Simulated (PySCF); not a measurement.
How methods differ on the ionisation energy of At²⁺

At²⁺ [Xe] 4f14 5d10 6s2 6p3 (4S) → At³⁺ [Xe] 4f14 5d10 6s2 6p2 (3P), as a difference of total energies. Calculation: PySCF 2.14, in aug-cc-pVTZ-DK3 (9s8p6d3f, 84 functions); scalar relativity by spin-free X2C-1e. Correlated levels: valence: [Xe] 4f14 5d10 frozen. The calculations carry no spin-orbit coupling.

```json
{"method": "UHF", "ionisation energy (eV)": "28.258", "difference from reference (eV)": "+1.678"}
{"method": "LDA", "ionisation energy (eV)": "28.873", "difference from reference (eV)": "+2.293"}
{"method": "PBE", "ionisation energy (eV)": "28.630", "difference from reference (eV)": "+2.050"}
{"method": "PBE0", "ionisation energy (eV)": "28.755", "difference from reference (eV)": "+2.175"}
{"method": "r2SCAN", "ionisation energy (eV)": "28.884", "difference from reference (eV)": "+2.304"}
{"method": "M06", "ionisation energy (eV)": "28.208", "difference from reference (eV)": "+1.628"}
{"method": "r2SCAN0", "ionisation energy (eV)": "28.959", "difference from reference (eV)": "+2.379"}
{"method": "MP2 (valence)", "ionisation energy (eV)": "28.618", "difference from reference (eV)": "+2.038"}
{"method": "SCS-MP2 (valence)", "ionisation energy (eV)": "28.508", "difference from reference (eV)": "+1.928"}
```

Reference: 26.58 ± 0.05 eV (semi-empirical (NIST evaluation); NIST Atomic Spectra Database, ionization energies).

Spin-orbit coupling is strong in these open shells (close to jj coupling). The scalar numbers leave it out and a first-order estimate fails, so it can dominate the gap to the real levels.

Errors of the correlated levels include the incompleteness of this basis and the frozen core.
